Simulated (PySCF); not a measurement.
## Steps of a relaxation of ThH4

ThH4 (singlet). PySCF 2.14.0, RKS PBE0, Th Stuttgart RSC 1997 with ECP60, H def2-SVP; non-relativistic Hamiltonian with scalar-relativistic core potentials where named; density fitting; no spin-orbit coupling. Origin of the start: template. Columns: position (Å) and force (eV/Å). Energies are counted from the last step; some of the 4 steps are shown. Forces carry noise of the integration grid, about 0.01 to 0.03 eV/Å.

Run from Python with OMP_NUM_THREADS=2. Where DIIS fails, smearing, a level shift and second-order steps follow.
It took 11 s on 2 threads of Intel(R) Xeon(R) 6975P-C (Granite Rapids), on a shared host, from the converged density of the start.

```xyz
5
step 0  E = 0.333 eV
Th    0.0000    0.0000    0.0000     0.00    0.00    0.00
H     1.2736    1.2736    1.2736    -0.62   -0.62   -0.62
H    -1.2736   -1.2736    1.2736     0.62    0.62   -0.62
H     1.2736   -1.2736   -1.2736    -0.62    0.62    0.62
H    -1.2736    1.2736   -1.2736     0.62   -0.62    0.62
```

```xyz
5
step 1  E = 0.138 eV
Th    0.0000    0.0000    0.0000     0.00    0.00    0.00
H     1.2425    1.2425    1.2425    -0.42   -0.42   -0.42
H    -1.2425   -1.2425    1.2425     0.42    0.42   -0.42
H     1.2425   -1.2425   -1.2425    -0.42    0.42    0.42
H    -1.2425    1.2425   -1.2425     0.42   -0.42    0.42
```

```xyz
5
step 2  E = 0.001 eV
Th    0.0000    0.0000    0.0000     0.00    0.00    0.00
H     1.1862    1.1862    1.1862     0.04    0.04    0.04
H    -1.1862   -1.1862    1.1862    -0.04   -0.04    0.04
H     1.1862   -1.1862   -1.1862     0.04   -0.04   -0.04
H    -1.1862    1.1862   -1.1862    -0.04    0.04   -0.04
```

Task: Where does the relaxation end?

Result: It converges at step 3 in Td:
```xyz
5
step 3  E = 0
Th    0.0000    0.0000    0.0000
H     1.1907    1.1907    1.1907
H    -1.1907   -1.1907    1.1907
H     1.1907   -1.1907   -1.1907
H    -1.1907    1.1907   -1.1907
```

Task: How did the contacts change?

Result: 
```tsv
contact	start (Å)	end (Å)
Th1–H2 (H)	2.206	2.062
Th1–H3 (H)	2.206	2.062
Th1–H4 (H)	2.206	2.062
Th1–H5 (H)	2.206	2.062
```


No other spin state of this charge was computed.
